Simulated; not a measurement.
Reaction (redistribution): `C[S][Zr]([Cl])([S]C)[S]C` + `C[S][Ag]` → `C[S][Zr]([S]C)([S]C)[S]C` + `[Cl][Ag]`

Computed with an electronic-structure code on PBE0-D4/def2-TZVP structures; ΔE is electronic, products minus reactants. CCSD(T)/CBS adds triple-zeta CCSD(T) − MP2 to the extrapolated MP2 energy (def2 sets, frozen cores). DFT in def2-TZVPP. B3LYP here is the variant with VWN-RPA as its local correlation; programs differ in this. HSE06 is defined as in plane-wave codes. Elements past krypton have def2 core potentials. For Ag, Zr outer-core shells are correlated without core-valence functions, which leaves a few kJ/mol of doubt a bond. One conformer a species, not always the lowest. Close contacts that the SMILES don't draw, and that count in the energies: H···Zr 2.66 Å in `C[S][Zr]([Cl])([S]C)[S]C`.

| level | ΔE (kcal/mol) |
| --- | --- |
| BLYP-D4 | 13.3 |
| B3LYP-D4 | 11.7 |
| HSE06 | 12.7 |
| RPA@PBE/def2-TZVPP | 12.0 |

Task: What does CCSD(T)/CBS give? (Estimate.)

Result: The calculation gave: +10.8 kcal/mol. The listed levels differ from it by 2.5, 0.9, 1.9, 1.2 kcal/mol.

Largest T1 diagnostic among the species: 0.022, so the coupled-cluster value is less sure than usual.

Leaving LDA and LC-ωPBE aside and taking each functional with its dispersion term where it has one, the values, not all of them listed here, spread over 4.7 kcal/mol, from BHLYP-D4 to PBE-D4. LDA lies +1.7 kcal/mol from PBE without D4. In def2-TZVPP, CCSD(T) changes the Hartree–Fock value by +5.6 kcal/mol (the triples alone add +0.6 kcal/mol) and MP2 changes it by +6.9 kcal/mol. From r2SCAN to r2SCAN0 (25 % exact exchange), in def2-TZVPP and without D4, ΔE moves by −1.8 kcal/mol.

CCSD(T)/CBS has its own doubt, a few kJ/mol and more with outer-core shells, so smaller differences from it don't rank the levels.

Wall-clock times of runs on species here (2 to 21 atoms): BHLYP-D4/def2-TZVPP single point (4 runs), 1.7 to 13 s each on 2 to 4 threads, plus one NVIDIA H100 GPU for 2 of the runs; PBE0-D4/def2-TZVP relaxation (4 runs), 5.5 to 84 s each on 2 to 4 threads, plus one NVIDIA H100 GPU for 2 of the runs. The processor was AMD EPYC 7R13 (where recorded). Some hosts and some GPUs were shared with other jobs. The program was a development build.
